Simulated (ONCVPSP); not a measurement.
## Pseudopotential generation for Rn: ONCV, PBE, scalar-relativistic.

ONCVPSP 4.0.1 was run on this input:

```
# ATOM AND REFERENCE CONFIGURATION
# atsym  z   nc   nv     iexc    psfile
  Rn 86.00   10    5        4      upf
#
#   n    l    f
    1    0    2.00
    2    0    2.00
    2    1    6.00
    3    0    2.00
    3    1    6.00
    3    2   10.00
    4    0    2.00
    4    1    6.00
    4    2   10.00
    4    3   14.00
    5    0    2.00
    5    1    6.00
    5    2   10.00
    6    0    2.00
    6    1    6.00
#
# PSEUDOPOTENTIAL AND OPTIMIZATION
# lmax
    2
#
#   l,   rc,      ep,       ncon, nbas, qcut
    0    1.05    0.00    4    7   14.50
    1    1.35    0.00    3    7    9.00
    2    1.35    0.00    3    8   10.40
#
# LOCAL POTENTIAL
# lloc, lpopt,  rc(5),   dvloc0
    4    3    0.75    6.00
#
# VANDERBILT-KLEINMAN-BYLANDER PROJECTORs
# l, nproj, debl
    0    2    3.40
    1    2    1.20
    2    2    3.30
#
# MODEL CORE CHARGE
# icmod, fcfact, rcfact
    3    5.50    1.80
#
# LOG DERIVATIVE ANALYSIS
# epsh1, epsh2, depsh
   -9.00    5.00    0.04
#
# OUTPUT GRID
# rlmax, drl
    6.00    0.01
#
# TEST CONFIGURATIONS
# ncnf
    4
# nvcnf
#   n    l    f
    5
    5    0    2.00
    5    1    6.00
    5    2   10.00
    6    0    2.00
    6    1    5.00
#
    5
    5    0    2.00
    5    1    6.00
    5    2   10.00
    6    0    2.00
    6    1    4.00
#
    5
    5    0    2.00
    5    1    6.00
    5    2   10.00
    6    0    2.00
    6    1    3.00
#
    5
    5    0    2.00
    5    1    6.00
    5    2   10.00
    6    0    2.00
    6    1    5.50
#
```

Command:

```bash
oncvpsp.x < Rn.dat > Rn.out
```

Output (shortened: citation, most of the input echo, consistency checks and plot data are left out):

```
ONCVPSP  (Optimized Norm-Conservinng Vanderbilt PSeudopotential)
scalar-relativistic version 4.0.1

#   n    l    f        energy (Ha)
    1    0    2.00    -3.6254244E+03
    2    0    2.00    -6.6016427E+02
    2    1    6.00    -5.5952089E+02
    3    0    2.00    -1.6190494E+02
    3    1    6.00    -1.3346022E+02
    3    2   10.00    -1.0627873E+02
    4    0    2.00    -3.8598916E+01
    4    1    6.00    -2.9290214E+01
    4    2   10.00    -1.9084822E+01
    4    3   14.00    -7.9622308E+00
    5    0    2.00    -7.4103511E+00
    5    1    6.00    -4.6958602E+00
    5    2   10.00    -1.7002441E+00
    6    0    2.00    -8.0403286E-01
    6    1    6.00    -2.8353254E-01

Reference configufation results
  iterations    23
  all-electron total energy (Ha)   -2.35565967D+04

Begin loop to  construct optimized pseudo wave functions
and semi-local pseudopoentials for all angular momenta

Calculating optimized projector #   1

 for l=   0

    Fraction of norm inside rc  0.877571
    Optimizing pswf for qcut=  14.51 a_B^-1,  ecut= 105.24 Ha
    Residual kinetic energy error=  5.49D-07 Ha
 ERROR pspot:  first pseudo wave function has node,          program will stop
 ERROR pspot: try changing psp parameters for this l
```

The run stopped because the optimised pseudo-wave of the first projector has a node, so the radial equation cannot be inverted for a potential.

The run took about 0.18 s on one core of a shared server CPU.
